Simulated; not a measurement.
The numbers below are computed, except where a source is named.
Fr V, configuration [Hg] 6p3. Level of theory: scalar-relativistic Kohn-Sham, LDA (Slater exchange, Perdew-Wang correlation), spin-unpolarised, spherical densities, point nucleus (a radial shooting solver on a logarithmic mesh with Libxc functionals).

Local quantities along the radius. ELF = 1/(1 + alpha^2) is the electron localisation function; alpha = (tau - tau_W)/tau_unif compares the Pauli kinetic energy density with that of the uniform gas; s = |grad rho|/(2 (3 pi^2)^(1/3) rho^(4/3)) is the reduced gradient; 4 pi r^2 rho is in e/bohr. tau is taken from the large components.

r (bohr)    ELF    alpha       s  4 pi r^2 rho
0.001615  0.999  0.02685  0.7545         31.31
0.002171  0.999  0.03255  0.6873         44.80
0.002919  0.998  0.04184  0.6466         61.97
0.003924  0.997  0.05795  0.6300         81.93
0.005276  0.992  0.08825  0.6368         102.0
0.007093  0.978   0.1509  0.6661         117.7
0.009537  0.921   0.2930  0.7116         123.6
0.01282   0.721   0.6220  0.7394         118.4
0.01724   0.415    1.187  0.6538         109.8
0.02318   0.348    1.369  0.4160         114.3
0.03091   0.554   0.8969  0.2818         139.4
0.04156   0.736   0.5985  0.3404         165.8
0.05588   0.649   0.7356  0.4589         158.9
0.07512   0.370    1.305  0.4046         134.0
0.101     0.487    1.026  0.2079         144.5
0.1358    0.709   0.6409  0.3175         157.9
0.1826    0.461    1.082  0.4747         114.8
0.2455    0.362    1.329  0.1913         95.94
0.33      0.703   0.6494  0.2525         110.8
0.4437    0.576   0.8581  0.5129         73.66
0.5965    0.320    1.458  0.4479         38.14
0.802     0.631   0.7645  0.3765         30.23
1.07      0.570   0.8687  0.6077         18.66
1.438     0.376    1.289  0.7249         8.704
1.934     0.534   0.9339  0.8916         4.207
2.6       0.528   0.9456   1.732         1.374
3.495     0.129    2.598   4.569        0.1880
4.699     0.003    17.88   17.32      0.007689

On this mesh the ELF has minima near r = 0.020, 0.087, 0.21, 0.60, 1.4 bohr, which separate the shells, and maxima near 0.042 (0.74), 0.14 (0.71), 0.33 (0.70), 0.93 (0.66), 2.3 (0.59).

Cost: the run behind this took 0.15 s on one thread (processor not recorded).
